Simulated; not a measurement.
Reactions of C3H7AlS, SMILES `CC=C[S][AlH2]`.

Program: an electronic-structure code. Geometries: PBE0-D4/def2-TZVP. ΔE: electronic, gas phase. CCSD(T)/CBS adds triple-zeta CCSD(T) − MP2 to the extrapolated MP2 energy (def2 sets, frozen cores). This one scheme is used for every species. Double bonds are as drawn, so ΔE can hold a change between cis and trans. DFT in def2-TZVPP. Each species was taken in one conformer, which may not be the lowest. Close contacts that the SMILES don't draw, and that count in the energies: Al···F 1.99 Å in `[F][Al]([F])[S][AlH2]`.

```csv
reaction,HF/CBS(def2) (eV),PBE-D4 (eV),CCSD(T)/CBS(def2) (eV)
`C/C=C\[S][AlH2]` + `N=C=CO` → `N=C=C[O][AlH2]` + `C/C=C/S`,-0.62,-0.18,-0.28
`C/C=C\[S][AlH2]` + `[NH2][AlH2]` → `C/C=C\[NH][AlH2]` + `[AlH2][SH]`,-0.30,-0.02,0.00
`C/C=C\[S][AlH2]` + `[F][Al]([F])[SH]` → `[F][Al]([F])[S][AlH2]` + `C/C=C/S`,-0.44,-0.28,-0.33
`C/C=C\[S][AlH2]` + `O=CN[SiH3]` → `O=C[N]([AlH2])[SiH3]` + `C/C=C/S`,0.06,0.33,0.24
`C/C=C\[S][AlH2]` + `N[SiH2]S` → `N[SiH2][S][AlH2]` + `C/C=C/S`,-0.34,-0.14,-0.15
`C/C=C\[S][AlH2]` + CH₄ → `[CH3][AlH2]` + `C/C=C/S`,1.06,1.31,1.30
```

Largest T1 diagnostic: 0.015, for `O=C[N]([AlH2])[SiH3]`.

Wall times of runs on species here (5 to 13 atoms): PBE-D4/def2-TZVPP single point (15 runs), 0.3 to 4.1 s each on 2 to 4 threads; PBE0-D4/def2-TZVP vibrational analysis (12 runs), 1.7 s to 3.6 min each on 2 threads. They ran on various Arm Neoverse processors (where recorded). Some hosts were shared, and the program was a development build.
